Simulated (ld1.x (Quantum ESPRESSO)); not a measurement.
**radium PAW: all-electron and pseudo phase curves**

radium (Ra), PAW, made with ld1.x (Quantum ESPRESSO) 7.5 (PBE, scalar-relativistic). Core [Xe] 4f14 5d10, reference 6s2 6p6 6d0 7s1.75 7p0 (charge +0.25). Waves: 6s (bound): rcut 2.10, rcutus 2.80 bohr; 7s (bound): rcut 2.10, rcutus 2.80 bohr; 6p (bound): rcut 2.70, rcutus 3.25 bohr; 7p (bound, empty): rcut 2.70, rcutus 3.25 bohr; 6d (bound, empty): rcut 2.90, rcutus 3.80 bohr; 6d channel at 1.25 Ry: rcut 2.90, rcutus 3.80 bohr. Local part: all-electron potential smoothed inside 3.20 bohr (lloc = -1). Core correction: Bessel-smoothed model core, default radius (core density twice the valence density). Augmentation charge: PSQ, inside the norm-conserving radii.

The phase is arctan(r·u′/u) with u = r·R(r), unwrapped; energies in Ry, scanned from -5 to 5 Ry. A pole is an energy at which the radial function vanishes at the test radius. The pseudo phase is shifted by a multiple of π to meet the all-electron one at the reference energy, and phase errors are pseudo minus all-electron; the curves can meet again beyond the range given. Levels narrower than the energy grid can be missing from the lists of poles.

Question: For each channel, where are the poles, and over which energies does the pseudopotential scatter like the atom?

Answer:

```csv
channel,radius (bohr),reference energy (Ry),"poles, all-electron","poles, pseudo",unbroken range about the reference energy with phases within 0.05 rad,phase error 1 Ry above the reference energy (rad)
s,4.12,-0.32,"-2.66, 0.72, 4.71","-2.66, 0.72, 4.96",below 2.2,+0.001
p,4.12,-0.14,"-1.26, 1.66","-1.26, 1.41",-0.5 to 0.2,-0.044
d,4.12,-0.18,"0.26, 3.24","0.27, 3.52",below 4.0,+0.001
```

The ghost test of this file was not conclusive. Its overlap operator is not positive definite in a basis up to 400 Ry (lowest eigenvalue p -1.18, d -0.10), so the file is unfit for use: the generalised eigenproblem breaks down once the basis is large enough, and its test numbers describe a broken file.

Phases in the d channel:

```json
{"E (Ry)": "-5.00", "all-electron": "1.460", "pseudo": "1.460"}
{"E (Ry)": "-4.74", "all-electron": "1.457", "pseudo": "1.457"}
{"E (Ry)": "-4.48", "all-electron": "1.453", "pseudo": "1.454"}
{"E (Ry)": "-4.22", "all-electron": "1.449", "pseudo": "1.450"}
{"E (Ry)": "-3.96", "all-electron": "1.445", "pseudo": "1.446"}
{"E (Ry)": "-3.70", "all-electron": "1.441", "pseudo": "1.441"}
{"E (Ry)": "-3.44", "all-electron": "1.435", "pseudo": "1.436"}
{"E (Ry)": "-3.18", "all-electron": "1.429", "pseudo": "1.430"}
{"E (Ry)": "-2.92", "all-electron": "1.423", "pseudo": "1.423"}
{"E (Ry)": "-2.66", "all-electron": "1.415", "pseudo": "1.415"}
{"E (Ry)": "-2.40", "all-electron": "1.406", "pseudo": "1.406"}
{"E (Ry)": "-2.14", "all-electron": "1.394", "pseudo": "1.395"}
{"E (Ry)": "-1.88", "all-electron": "1.380", "pseudo": "1.381"}
{"E (Ry)": "-1.62", "all-electron": "1.362", "pseudo": "1.363"}
{"E (Ry)": "-1.36", "all-electron": "1.338", "pseudo": "1.339"}
{"E (Ry)": "-1.10", "all-electron": "1.301", "pseudo": "1.302"}
{"E (Ry)": "-0.84", "all-electron": "1.239", "pseudo": "1.241"}
{"E (Ry)": "-0.58", "all-electron": "1.101", "pseudo": "1.103"}
{"E (Ry)": "-0.32", "all-electron": "0.505", "pseudo": "0.507"}
{"E (Ry)": "-0.06", "all-electron": "-1.183", "pseudo": "-1.182"}
{"E (Ry)": "0.20", "all-electron": "-1.533", "pseudo": "-1.532"}
{"E (Ry)": "0.46", "all-electron": "-1.660", "pseudo": "-1.658"}
{"E (Ry)": "0.72", "all-electron": "-1.756", "pseudo": "-1.755"}
{"E (Ry)": "0.98", "all-electron": "-1.879", "pseudo": "-1.878"}
{"E (Ry)": "1.24", "all-electron": "-2.132", "pseudo": "-2.132"}
{"E (Ry)": "1.50", "all-electron": "-2.999", "pseudo": "-2.990"}
{"E (Ry)": "1.76", "all-electron": "-4.103", "pseudo": "-4.086"}
{"E (Ry)": "2.02", "all-electron": "-4.423", "pseudo": "-4.409"}
{"E (Ry)": "2.28", "all-electron": "-4.547", "pseudo": "-4.533"}
{"E (Ry)": "2.54", "all-electron": "-4.615", "pseudo": "-4.600"}
{"E (Ry)": "2.80", "all-electron": "-4.659", "pseudo": "-4.642"}
{"E (Ry)": "3.06", "all-electron": "-4.693", "pseudo": "-4.673"}
{"E (Ry)": "3.32", "all-electron": "-4.721", "pseudo": "-4.697"}
{"E (Ry)": "3.58", "all-electron": "-4.747", "pseudo": "-4.717"}
{"E (Ry)": "3.84", "all-electron": "-4.774", "pseudo": "-4.734"}
{"E (Ry)": "4.10", "all-electron": "-4.805", "pseudo": "-4.751"}
{"E (Ry)": "4.36", "all-electron": "-4.844", "pseudo": "-4.767"}
{"E (Ry)": "4.62", "all-electron": "-4.903", "pseudo": "-4.784"}
{"E (Ry)": "4.88", "all-electron": "-5.010", "pseudo": "-4.802"}
```

Run time: the run behind this needed 4.2 s of wall time on one thread (processor not recorded).
